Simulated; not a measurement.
Reactions of CH9NO2Si2, SMILES `C[Si](N)(O)O[SiH3]`.

Isolated molecules relaxed with PBE0-D4/def2-TZVP; ΔE leaves out vibrations. CBS: MP2 limit from def2 TZ/QZ plus the TZ coupled-cluster correction, frozen cores. This one scheme is used for every species. DFT in def2-TZVPP. B3LYP here is the variant with VWN-RPA as its local correlation; programs differ in this. For Br outer-core shells are correlated without core-valence functions, which leaves a few kJ/mol of doubt a bond. Scalar relativity is left out up to krypton. Each species was taken in one conformer, which may not be the lowest.

| reaction | B3LYP-D4 (eV) | PBE0-D4 (eV) | ωB97M-V (eV) | CCSD/CBS(def2) (eV) |
| --- | --- | --- | --- | --- |
| `C[Si](N)(O)O[SiH3]` + CH₃OH → `CO[Si](C)(N)O` + silanol | 0.23 | 0.22 | 0.20 | 0.24 |
| `C[Si](N)(O)O[SiH3]` → `C[SiH2]N[SiH](O)O` | 0.62 | 0.54 | 0.58 | 0.59 |
| `C[Si](N)(O)O[SiH3]` + `[BH2][AlH][CH3]` → `C[SiH](O)O[SiH3]` + `[BH2][Al]([CH3])[NH2]` | -0.26 | -0.23 | -0.24 | -0.28 |
| `C[Si](N)(O)O[SiH3]` + HBr → `C[Si](N)(O)Br` + silanol | 0.29 | 0.17 | 0.24 | 0.27 |
| `C[Si](N)(O)O[SiH3]` + `CB(C)F` → `C[Si](C)(N)O` + `CB(F)O[SiH3]` | -0.01 | -0.04 | -0.03 | 0.00 |
| `C[Si](N)(O)O[SiH3]` → `CO[SiH2]N[SiH2]O` | 1.69 | 1.71 | 1.73 | 1.77 |
| `C[Si](N)(O)O[SiH3]` + `B[SiH](O)[SiH3]` → `B[Si](C)(N)O` + `O[SiH]([SiH3])O[SiH3]` | 0.28 | 0.32 | 0.30 | 0.28 |
| `C[Si](N)(O)O[SiH3]` → `CO[SiH](N)O[SiH3]` | 1.03 | 1.11 | 1.11 | 1.10 |
| `C[Si](N)(O)O[SiH3]` + `O[Si](F)(Br)Br` → `C[Si](N)(O)Br` + `O[Si](F)(Br)O[SiH3]` | -0.20 | -0.20 | -0.19 | -0.21 |
| `C[Si](N)(O)O[SiH3]` + `FCCl` → `C[Si](N)(O)Cl` + `FCO[SiH3]` | 0.14 | 0.07 | 0.10 | 0.15 |

Task: Give the CCSD(T)/CBS values in the same order. (An estimate is asked.)

Result: Computed: 0.23, 0.57, -0.28, 0.25, -0.01, 1.75, 0.28, 1.12, -0.20, 0.15 eV.

Largest T1 diagnostic: 0.014, for `B[SiH](O)[SiH3]`.

Wall times of runs on species here (2 to 15 atoms): PBE0-D4/def2-TZVPP single point (23 runs), 0.5 to 13 s each on 2 to 4 threads, plus one NVIDIA H100 GPU for 8 of the runs; PBE0-D4/def2-TZVP vibrational analysis (14 runs), 3.5 s to 3 min each on 2 to 4 threads, plus one NVIDIA H100 GPU for one of the runs. They ran on various AMD EPYC, Arm Neoverse and Intel Xeon processors (where recorded). Some hosts and some GPUs were shared with other jobs. The program was a development build.
